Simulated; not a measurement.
Stepwise reaction of `C[Si](F)(F)C#N` with hydrogen chloride, as a gas-phase model of exchange steps in deposition or etching. ΔE in kJ/mol; ΔG adds harmonic PBE0-D4 terms to CCSD(T)/CBS, at 1 bar.

Gas-phase electronic energies from the program, PBE0-D4/def2-TZVP geometries. CCSD(T)/CBS is the MP2 limit (def2-TZVPP, def2-QZVPP) plus CCSD(T) − MP2 in def2-TZVPP, frozen cores. This one scheme is used for every species. Functionals use def2-TZVPP. B3LYP here is the variant with VWN-RPA as its local correlation; programs differ in this.

```json
{"step": "1", "reaction": "`C[Si](F)(F)C#N` + HCl → `C[Si](F)(Cl)C#N` + H–F", "PBE-D4": "40.9", "B3LYP-D4": "51.1", "ωB97M-V": "49.8", "CCSD(T)/CBS": "47.7", "ΔG(600 K)": "53.1"}
```

Question: Give the row of step 2, `C[Si](F)(Cl)C#N` + HCl → `C[Si](Cl)(Cl)C#N` + H–F. (Estimate.)

Answer: the program gave:
```json
{"step": "2", "reaction": "`C[Si](F)(Cl)C#N` + HCl → `C[Si](Cl)(Cl)C#N` + H–F", "PBE-D4": "37.8", "B3LYP-D4": "47.7", "ωB97M-V": "46.7", "CCSD(T)/CBS": "43.2", "ΔG(600 K)": "48.8"}
```

Question: By hand: ΔE of the 2 steps together at CCSD(T)/CBS.

Answer: (47.7) + (43.2) = 90.9 kJ/mol, or 45.5 kJ/mol a step.

In ΔE the steps differ by no more than 4.5 kJ/mol. All are uphill at CCSD(T)/CBS. ΔG lies between 48.8 and 53.1 kJ/mol a step. PBE-D4 differs from CCSD(T)/CBS by -6.8 to -5.4 kJ/mol a step. Isolated molecules leave out the surface, adducts and barriers. Largest T1 diagnostic: 0.012.

Wall-clock times of runs on species here (2 to 9 atoms): CCSD(T)/def2-QZVPP single point (2 runs), 0.75 to 0.95 s each on 2 threads; PBE0-D4/def2-TZVP vibrational analysis (5 runs), 1.2 s to 1.8 min each on 2 to 4 threads, plus one NVIDIA H100 GPU for 2 of the runs. They ran on AMD EPYC 7R13 or Arm Neoverse V2 (where recorded). Some hosts and some GPUs were shared with other jobs. The program was a development build.
